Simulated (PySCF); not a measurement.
A mixed set of molecules.

All values: B3LYP/def2-SVPD (PySCF) at GFN2-xTB geometries, gas phase, one conformer each. Core orbitals are frozen in the response; Δα² is half the sum of the squared differences of the principal polarisabilities.

(1) Rank by polarisability anisotropy Δα, highest first.
A. `[NH2:1][CH2:2][C@@H:3]1[SiH2:4][O:5][SiH2:6][C:7]1=[O:8]` with H–N1–C2–C3 180° and -62°, N1–C2–C3–Si4 -164°, C2–C3–Si4–O5 -154°, C3–Si4–O5–Si6 11°, Si4–O5–Si6–C7 4°, O5–Si6–C7–O8 150°
B. `[N:1]#[C:2]/[CH:3]=[N:4]/[SiH2:5][CH:6]=[O:7]` with C3–N4–Si5–C6 -120°, N4–Si5–C6–O7 149°
C. `[N:1]#[C:2][C:3]1=[CH:4][CH2:5][SiH2:6][O:7][CH2:8]1` with C3–C4–C5–Si6 42°, C4–C5–Si6–O7 -42°, C5–Si6–O7–C8 9°, Si6–O7–C8–C3 29°
D. `[CH:1]#[C:2][Si@@H:3]([O:4][CH:5]=[O:6])[S:7][CH3:8]` with C2–Si3–O4–C5 -67°, Si3–O4–C5–O6 -1°, C2–Si3–S7–C8 58°
E. `[C@]1(C)(F)C(=C1C)F`

(2) Rank by dipole moment, lowest first.
A. `[N:1]#[C:2]/[CH:3]=[N:4]/[SiH2:5][CH:6]=[O:7]` with C3–N4–Si5–C6 -120°, N4–Si5–C6–O7 149°
B. `[CH:1]#[C:2][Si@@H:3]([O:4][CH:5]=[O:6])[S:7][CH3:8]` with C2–Si3–O4–C5 -67°, Si3–O4–C5–O6 -1°, C2–Si3–S7–C8 58°
C. `[NH2:1][CH2:2][C@@H:3]1[SiH2:4][O:5][SiH2:6][C:7]1=[O:8]` with H–N1–C2–C3 180° and -62°, N1–C2–C3–Si4 -164°, C2–C3–Si4–O5 -154°, C3–Si4–O5–Si6 11°, Si4–O5–Si6–C7 4°, O5–Si6–C7–O8 150°
D. `[N:1]#[C:2][C:3]1=[CH:4][CH2:5][SiH2:6][O:7][CH2:8]1` with C3–C4–C5–Si6 42°, C4–C5–Si6–O7 -42°, C5–Si6–O7–C8 9°, Si6–O7–C8–C3 29°
E. `[CH3:1][N:2]([CH3:3])[SiH:4]([PH2:5])[PH2:6]` with C1–N2–Si4–P5 -156°, N2–Si4–P5–H -59° and 34°, N2–Si4–P6–H -166° and 101°

Answers

(1) B (8.89 Å³), C (7.09 Å³), D (4.52 Å³), A (3.60 Å³), E (2.34 Å³).

(2) C (1.37 D), E (1.63 D), B (2.06 D), A (2.65 D), D (4.47 D).

All values together:

| SMILES | formula | μ (D) | HOMO (eV) | LUMO (eV) | α (Å³) | Δα (Å³) | electrons | α per electron (Å³) |
| --- | --- | --- | --- | --- | --- | --- | --- | --- |
| N#CC1=CC[SiH2]OC1 | C5H7NOSi | 4.47 | -7.52 | -1.73 | 13.32 | 7.09 | 66 | 0.202 |
| CN(C)[SiH](P)P | C2H11NP2Si | 1.63 | -6.19 | -0.14 | 17.17 | 4.65 | 74 | 0.232 |
| N#C/C=N/[SiH2]C=O | C3H4N2OSi | 2.65 | -7.19 | -3.15 | 12.39 | 8.89 | 58 | 0.214 |
| NC[C@@H]1[SiH2]O[SiH2]C1=O | C3H9NO2Si2 | 1.37 | -6.58 | -1.79 | 14.31 | 3.60 | 78 | 0.184 |
| C#C[Si@@H](OC=O)SC | C4H6O2SSi | 2.06 | -6.93 | -1.05 | 14.43 | 4.52 | 76 | 0.190 |
| CC1=C(F)[C@@]1(C)F | C5H6F2 | 2.71 | -7.62 | -0.08 | 8.87 | 2.34 | 54 | 0.164 |

Conformers: `[N:1]#[C:2][C:3]1=[CH:4][CH2:5][SiH2:6][O:7][CH2:8]1` with C3–C4–C5–Si6 42°, C4–C5–Si6–O7 -42°, C5–Si6–O7–C8 9°, Si6–O7–C8–C3 29°; `[CH3:1][N:2]([CH3:3])[SiH:4]([PH2:5])[PH2:6]` with C1–N2–Si4–P5 -156°, N2–Si4–P5–H -59° and 34°, N2–Si4–P6–H -166° and 101°; `[N:1]#[C:2]/[CH:3]=[N:4]/[SiH2:5][CH:6]=[O:7]` with C3–N4–Si5–C6 -120°, N4–Si5–C6–O7 149°; `[NH2:1][CH2:2][C@@H:3]1[SiH2:4][O:5][SiH2:6][C:7]1=[O:8]` with H–N1–C2–C3 180° and -62°, N1–C2–C3–Si4 -164°, C2–C3–Si4–O5 -154°, C3–Si4–O5–Si6 11°, Si4–O5–Si6–C7 4°, O5–Si6–C7–O8 150°; `[CH:1]#[C:2][Si@@H:3]([O:4][CH:5]=[O:6])[S:7][CH3:8]` with C2–Si3–O4–C5 -67°, Si3–O4–C5–O6 -1°, C2–Si3–S7–C8 58°.

Question: How closely does the mean polarisability follow the number of electrons in this set?

Answer: The correlation coefficient is 0.83; α per electron runs from 0.164 to 0.232 Å³.

Timing: 6 timed runs behind this (TDDFT B3LYP/def2-SVPD; inputs of 11 to 17 atoms) needed 16 to 94 s of wall time each (median 71 s), on one thread of various Arm Neoverse and Intel Xeon processors (where recorded). Some hosts were shared with other jobs.
